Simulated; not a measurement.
Hs, 108 electrons, occupied as [Rn] 5f14 6d6 7s2. Calculated with a radial shooting solver on a logarithmic mesh with Libxc functionals: scalar-relativistic Kohn-Sham, r2SCAN, spin-polarised, spherical densities, finite nucleus; open shells are filled with parallel spins first (spin-orbit coupling, left out, can overturn this in heavy ions); meta-GGA in the generalised Kohn-Sham scheme; Fermi nuclear charge, rms radius 5.97 fm (estimated from 0.836 A^(1/3) + 0.57 fm).

Radial electron density D(r) = 4 pi r^2 rho(r):

```
   r/bohr * D(r) (the largest magnitude, 224, reaches the edge; | marks zero)
  0.00102 |             *
 0.001404 |                  *
 0.001918 |                        *
 0.002642 |                              *
 0.003609 |                                    *
 0.004931 |                                        *
 0.006791 |                                        *
 0.009277 |                                     *
  0.01278 |                                  *
  0.01745 |                                     *
  0.02384 |                                               *
  0.03284 |                                                      *
  0.04486 |                                                *
  0.06178 |                                           *
   0.0844 |                                                    *
   0.1153 |                                                 *
   0.1588 |                                   *
   0.2169 |                                         *
   0.2987 |                             *
   0.4081 |               *
   0.5575 |                *
   0.7678 |          *
    1.049 |     *
    1.445 |  *
    1.973 |*
    2.696 |*
    3.713 *
    5.072 *
    6.985 *
    9.543 *
```

D(r) has 5 maxima, at r = 0.00583, 0.0331, 0.0952, 0.226, 0.523 bohr, and minima at 0.0131, 0.0584, 0.164, 0.435 bohr, inside which lie 1.78, 10.54, 30.35, 62.76 electrons.

The run behind this took 0.29 s on one thread (processor not recorded).
